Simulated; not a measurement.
Values are calculated unless marked as measured or tabulated.
All-electron atom: Am XXIX in [Kr] 4d10 4f14 5s2 5p5.

Code: a radial shooting solver on a logarithmic mesh with Libxc functionals. Model: Dirac Kohn-Sham, exchange-only PBE, spin-unpolarised, spherical densities, finite nucleus; open shells fill j = l - 1/2 first; Fermi nuclear charge, rms radius 5.9048 fm.

Energy parts (hartree):
part                   energy
total             -30169.8260
kinetic            37635.8787
electron-nucleus  -76572.1206
Hartree             9239.7815
exchange            -473.3656

Orbitals (lengths in bohr, moments of r in powers of bohr; r(90%) holds 90 % of the orbital's charge):
orbital,occ.,eigenvalue (hartree),r(90%),<1/r>
1s1/2,2,-4624.982,0.0242,129.8
2s1/2,2,-897.3878,0.0853,33.07
2p1/2,2,-868.3944,0.0736,33.08
2p3/2,4,-703.1804,0.0878,23.66
3s1/2,2,-249.3348,0.207,12.01
3p1/2,2,-235.9089,0.199,11.93
3p3/2,4,-197.4286,0.225,9.431
3d3/2,4,-176.0529,0.201,9.336
3d5/2,6,-168.3725,0.208,8.848
4s1/2,2,-84.37400,0.433,5.182
4p1/2,2,-78.20491,0.434,5.079
4p3/2,4,-67.85617,0.484,4.226
4d3/2,4,-58.00445,0.487,4.058
4d5/2,6,-56.09834,0.501,3.888
4f5/2,6,-43.15292,0.495,3.653
4f7/2,8,-42.63042,0.502,3.590
5s1/2,2,-37.80051,0.825,2.484
5p1/2,2,-35.17751,0.847,2.400
5p3/2,3,-32.06322,0.923,2.107

The highest occupied level is 5p3/2 at -872.48 eV. Summed over all electrons, <r^2> = 7.411 bohr^2, which gives a Langevin (diamagnetic) susceptibility term of -5.87 x 10^-6 cm^3/mol.

Run time: the run behind this took 0.13 s on one thread (processor not recorded).
